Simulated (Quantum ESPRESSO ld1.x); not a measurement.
Values are calculated unless marked as measured or tabulated.
The gallium ion Ga2+, 29 electrons, occupied as [Ar] 3d10 4s1.

Level of theory: Dirac Kohn-Sham, LDA (Slater exchange, VWN5 correlation), spin-unpolarised, spherical densities, point nucleus; speed of light set to 274.072 atomic units (2 times the physical value, a model run) (ld1.x of Quantum ESPRESSO 7.5).

Energy parts (hartree):
part                     energy
total                 -1925.601
kinetic                1933.247
electron-nucleus      -4600.117
Hartree                 812.893
exchange-correlation    -71.623

Orbitals (lengths in bohr, moments of r in powers of bohr; r(max) is where P^2 peaks; r(90%) holds 90 % of the orbital's charge):
\begin{tabular}{lrrrrrrr}
orbital & occ. & eigenvalue (hartree) & <r> & r(max) & <1/r> & r(90%) & small-component weight \\ \hline
1s1/2 & 2 & -372.144 & 0.04929 & 0.03245 & 30.66 & 0.0878 & 3.10e-03 \\
2s1/2 & 2 & -46.2114 & 0.2209 & 0.1853 & 6.715 & 0.342 & 5.93e-04 \\
2p1/2 & 2 & -41.0669 & 0.1914 & 0.1470 & 6.690 & 0.313 & 5.91e-04 \\
2p3/2 & 4 & -40.8189 & 0.1923 & 0.1477 & 6.647 & 0.314 & 5.88e-04 \\
3s1/2 & 2 & -6.03299 & 0.6613 & 0.5720 & 2.149 & 0.991 & 1.33e-04 \\
3p1/2 & 2 & -4.36497 & 0.6815 & 0.5683 & 2.024 & 1.05 & 1.21e-04 \\
3p3/2 & 4 & -4.33246 & 0.6842 & 0.5704 & 2.014 & 1.06 & 1.21e-04 \\
3d3/2 & 4 & -1.47664 & 0.7947 & 0.5297 & 1.667 & 1.36 & 8.78e-05 \\
3d5/2 & 6 & -1.47231 & 0.7961 & 0.5304 & 1.664 & 1.37 & 8.76e-05 \\
4s1/2 & 1 & -0.96037 & 2.085 & 1.794 & 0.6257 & 3.08 & 1.70e-05 \\
\end{tabular}

The highest occupied level is 4s1/2 at -26.133 eV. The density falls to 0.001 e/bohr^3 at r = 3.30 bohr.

Timing: the run behind this took 0.81 s on one thread of Intel Xeon at 2.6 GHz. The host was shared with other jobs.
